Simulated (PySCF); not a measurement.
Several structures and their simulated spectra, in scrambled order.

A. SMILES F[SiH](OC=C)F
B. `InChI=1S/C5H9FO/c1-3-5(6)4-7-2/h4H,3H2,1-2H3/b5-4-`
C. SMILES N#C/C=C\CC=C

Spectrum 1. ¹³C{¹H} NMR (computed): δ 154.3 (C), 132.1 (CH), 59.6 (CH3), 29.7 (CH2), 17.6 (CH3).

Spectrum 2. ¹³C{¹H} NMR (computed): δ 163.7 (CH), 142.8 (CH), 125.6 (CH2), 120.7 (C), 105.7 (CH), 44.0 (CH2).

Spectrum 3. ¹³C{¹H} NMR (computed): δ 150.0 (CH), 104.9 (CH2).

PySCF 2.14.0 with density-fitted response routines calculation with NMR shieldings at PBE0/pcSseg-1/GIAO and coordinates at the GFN2-xTB level; one averaged value for each set of equivalent atoms, one conformer, non-relativistic, gas phase.

Chemical shifts δ = σref − σ; TMS for ¹³C, all at this level. Splittings of carbon signals by F and P are missing where no couplings were computed. Shifts are as computed. Against solution values, carbons near 30 ppm lie about +3 ppm off and those near 130 ppm about +5 ppm (rms about the fit 2.1 ppm; single classes can miss by 10 ppm). Of 1328 compounds with measured shifts, 309 miss one by over three times the rms of a fit or turn the order of signals round; such compounds aren't used in these exercises. Signals without a measured value on file couldn't be tested in this way; 1H shifts scatter by 0.2 ppm about their fit, and single ones miss by 0.5 ppm.

Question: Which spectrum belongs to which compound?

Answer: 1–B, 2–C, 3–A.

- Spectrum 1 (B): 5 ¹³C signals; δC 132.1 is an alkene carbon bearing oxygen; δC 59.6 is a methyl carbon bonded to O.
- Spectrum 2 (C): 6 ¹³C signals; δC 163.7 is an alkene CH; δC 142.8 is an alkene CH.
- Spectrum 3 (A): 2 ¹³C signals; δC 150.0 is an alkene carbon bearing oxygen; δC 104.9 is a β carbon of an enol-ether or enamine type C=C.

Timing: 3 timed runs behind this (PBE0/pcSseg-1 NMR shielding; inputs of 10 to 16 atoms) took 7.8 to 25 s of wall time each, on one thread of Arm Neoverse V1 or Arm Neoverse V2 (where recorded). Some hosts were shared with other jobs.
